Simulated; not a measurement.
Reactions of `[CH3][GeH]`.

Calculated with an electronic-structure code (gas phase, PBE0-D4/def2-TZVP geometries, no zero-point term in ΔE). CBS: MP2 limit from def2 TZ/QZ plus the TZ coupled-cluster correction, frozen cores. This one scheme is used for every species. DFT in def2-TZVPP. Elements past krypton have def2 core potentials. For Ge, In outer-core shells are correlated without core-valence functions, which leaves a few kJ/mol of doubt a bond. Scalar relativity is left out up to krypton. Each species was taken in one conformer, which may not be the lowest.

```csv
reaction,PBE0-D4 (eV),CCSD/CBS(def2) (eV),MP2/CBS(def2) (eV),r2SCAN-D4 (eV)
`[CH3][GeH]` + `FC1=CC(F)C1` → `[CH3][Ge][F]` + `FC1C=CC1`,-1.77,-1.94,-2.04,-1.84
`[CH3][GeH]` + `B[SiH]([SiH3])O[SiH3]` → `[SiH3][O][GeH]` + `B[SiH](C)[SiH3]`,-0.10,-0.01,-0.08,-0.13
`[CH3][GeH]` + `CCN` → `C[CH2][GeH]` + CH₃NH₂,0.19,0.18,0.17,0.21
`[CH3][GeH]` + `[CH3][In]([OH])[F]` → `C[O][In]([CH3])[F]` + `[GeH2]`,0.90,0.93,1.05,0.91
`[CH3][GeH]` + H₂ → `[GeH2]` + CH₄,-0.37,-0.37,-0.25,-0.34
`[CH3][GeH]` + `[SiH3]N[SiH3]` → `[SiH3][N]([SiH3])[GeH]` + CH₄,-1.06,-1.05,-1.17,-1.11
`[CH3][GeH]` + `C=NC(=N)O` → `C=N/C(O)=N\C` + `[GeH2]`,0.62,0.68,0.72,0.66
```

Problem. Give the CCSD(T)/CBS values in the same order. (Estimate.)

Solution. The calculation gave: -1.94, -0.05, 0.18, 0.95, -0.33, -1.11, 0.68 eV.

Largest T1 diagnostic: 0.016, for `[CH3][In]([OH])[F]`.

Wall-clock times of runs on species here (2 to 14 atoms): PBE0-D4/def2-TZVPP single point (19 runs), 0.05 to 5.5 s each; PBE0-D4/def2-TZVP vibrational analysis (18 runs), 0.15 s to 3.6 min each. They ran on 2 to 4 threads of various AMD EPYC, Arm Neoverse and Intel Xeon processors (where recorded). Some hosts were shared, so the times are rough. The program was a development build.
